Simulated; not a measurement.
`C#CC(C)[SiH3]` + H–F → `C#CC(F)[SiH3]` + CH₄ at 600 K and 1 bar (substitution at a C–C bond).

Computed with an electronic-structure code on PBE0-D4/def2-TZVP structures; ΔE is electronic, products minus reactants. CCSD(T)/CBS is the MP2 limit (def2-TZVPP, def2-QZVPP) plus CCSD(T) − MP2 in def2-TZVPP, frozen cores. This one scheme is used for every species.

```json
{"species": "`C#CC(C)[SiH3]`", "CCSD(T)/CBS energy (Eh)": "-446.03382", "H − E (kJ/mol)": "329.1", "S (J/(mol·K))": "446.2"}
{"species": "H–F", "CCSD(T)/CBS energy (Eh)": "-100.39570", "H − E (kJ/mol)": "42.3", "S (J/(mol·K))": "194.0"}
{"species": "`C#CC(F)[SiH3]`", "CCSD(T)/CBS energy (Eh)": "-505.94168", "H − E (kJ/mol)": "226.6", "S (J/(mol·K))": "423.1"}
{"species": "CH₄", "CCSD(T)/CBS energy (Eh)": "-40.46206", "H − E (kJ/mol)": "140.4", "S (J/(mol·K))": "215.7"}
```

H − E and S are ideal-gas, rigid-rotor, harmonic terms from PBE0-D4/def2-TZVP, for one conformer and one mirror image of each species. 1 Eh = 2625.50 kJ/mol, R = 8.31446 J/(mol·K).

**Question.** By hand: ΔE, ΔH, ΔS and ΔG.

**Answer.** ΔE = (-505.94168) + (-40.46206) − (-446.03382) − (-100.39570) = 0.02578 Eh = 67.7 kJ/mol. Δ(H − E) = 226.6 + 140.4 − 329.1 − 42.3 = -4.4, so ΔH = 63.3 kJ/mol. ΔS = 423.1 + 215.7 − 446.2 − 194.0 = -1.4 J/(mol·K). ΔG = 63.3 − 600 × (-1.4)/1000 = 64.1 kJ/mol.

**Question.** By hand: the equilibrium constant, and the temperature at which ΔG would vanish if ΔH and ΔS stayed fixed.

**Answer.** log₁₀ K = −ΔG/(RT ln 10) = -5.6. ΔH and −TΔS have one sign here, so there is no such temperature. One of them is within its doubt of zero, so this could turn.

The number of gas molecules stays the same, so ΔS is small and ΔH decides. A doubt of 5 kJ/mol in ΔE shifts log₁₀ K by 0.4 here. Other conformers and mirror images would add mixing entropy, several J/(mol·K) or more a flexible species. These are equilibria of isolated gas molecules and say nothing of rates. Largest T1 diagnostic: 0.013 (customary marks: 0.02 for closed shells, 0.045 for open ones).

Wall times of runs on species here (2 to 13 atoms): PBE0-D4/def2-TZVPP single point (4 runs), 0.15 to 3.7 s each on 2 to 4 threads; CCSD(T)/def2-QZVPP single point (2 runs), 0.75 to 4.8 s each on 2 threads; PBE0-D4/def2-TZVP relaxation (4 runs), 0.76 to 26 s each on 2 to 4 threads; MP2/def2-QZVPP single point (2 runs), 21 to 32 s each on 4 threads; CCSD(T)/def2-TZVPP single point (4 runs), 0.25 s to 3.6 min each on 2 to 4 threads; PBE0-D4/def2-TZVP vibrational analysis (4 runs), 1.2 s to 3.6 min each on 2 to 4 threads. The processor was Arm Neoverse V1 (where recorded). Some hosts were shared with other jobs. The program was a development build.
